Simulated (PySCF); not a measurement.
BkH: f occupation and spin

Unrestricted PBE0; Bk cc-pVDZ-X2C, H cc-pVDZ-DK; spin-free X2C with a Gaussian nucleus (PySCF 2.14). The search starts from ions with several 5f fillings and holds each by maximum overlap.

The lowest solution of each spin and filling, followed along the bond (rough minima from three points):

| 2Ms+1 | 5f population | ⟨S²⟩ at the start | R at minimum (Å) | Te (eV) |
| --- | --- | --- | --- | --- |
| 7 | 8.54 | 12.01 | 1.99 | 0.00 |
| 7 | 8.44 | 12.01 | 1.97 | 0.01 |
| 5 | 8.93 | 7.01 | 2.09 | 0.45 |
| 9 | 8.06 | 20.01 | 1.99 | 1.14 |

Solutions at the starting distance of 1.855 Å, counted from the lowest; the search is not exhaustive:

```json
{"2Ms+1": "7", "5f population": "8.44", "E (eV)": "0.00", "⟨S²⟩": "12.01", "⟨Lz²⟩": "4.0", "μ (D)": "-1.78"}
{"2Ms+1": "7", "5f population": "8.54", "E (eV)": "0.01", "⟨S²⟩": "12.01", "⟨Lz²⟩": "9.0", "μ (D)": "-1.81"}
{"2Ms+1": "7", "5f population": "9.01", "E (eV)": "0.43", "⟨S²⟩": "12.01", "⟨Lz²⟩": "10.8", "μ (D)": "-2.59"}
{"2Ms+1": "7", "5f population": "9.01", "E (eV)": "0.46", "⟨S²⟩": "12.01", "⟨Lz²⟩": "10.0", "μ (D)": "-2.60"}
{"2Ms+1": "5", "5f population": "8.93", "E (eV)": "0.58", "⟨S²⟩": "7.01", "⟨Lz²⟩": "9.0", "μ (D)": "-2.25"}
{"2Ms+1": "5", "5f population": "8.99", "E (eV)": "0.61", "⟨S²⟩": "6.95", "⟨Lz²⟩": "7.0", "μ (D)": "-2.22"}
{"2Ms+1": "5", "5f population": "9.01", "E (eV)": "0.64", "⟨S²⟩": "6.97", "⟨Lz²⟩": "10.0", "μ (D)": "-2.20"}
{"2Ms+1": "5", "5f population": "8.98", "E (eV)": "0.66", "⟨S²⟩": "6.99", "⟨Lz²⟩": "10.3", "μ (D)": "-2.19"}
{"2Ms+1": "7", "5f population": "7.99", "E (eV)": "0.77", "⟨S²⟩": "12.01", "⟨Lz²⟩": "0.0", "μ (D)": "-1.88"}
{"2Ms+1": "9", "5f population": "8.06", "E (eV)": "1.16", "⟨S²⟩": "20.01", "⟨Lz²⟩": "10.0", "μ (D)": "-1.51"}
{"2Ms+1": "9", "5f population": "8.06", "E (eV)": "1.16", "⟨S²⟩": "20.01", "⟨Lz²⟩": "9.8", "μ (D)": "-1.53"}
{"2Ms+1": "9", "5f population": "8.06", "E (eV)": "1.25", "⟨S²⟩": "20.01", "⟨Lz²⟩": "4.8", "μ (D)": "-1.45"}
```

Partly filled real f orbitals mix terms, so no term symbols are given. A population far from a whole number shows f orbitals mixing with d and ligand orbitals, not a clean configuration. A positive dipole means Bk(−)H(+).

Spin–orbit coupling is left out, which matters for elements this heavy, above all for dissociation energies. The state is the lowest single determinant that the PBE0 search found; with open d or f shells the true ground state can be another one.

Run time: the PySCF run behind this (2 atoms in its input) needed 9.2 min of wall time on 2 threads of Intel Xeon Platinum 8259CL (Skylake/Cascade Lake). The host was shared with other jobs, which can slow a run.
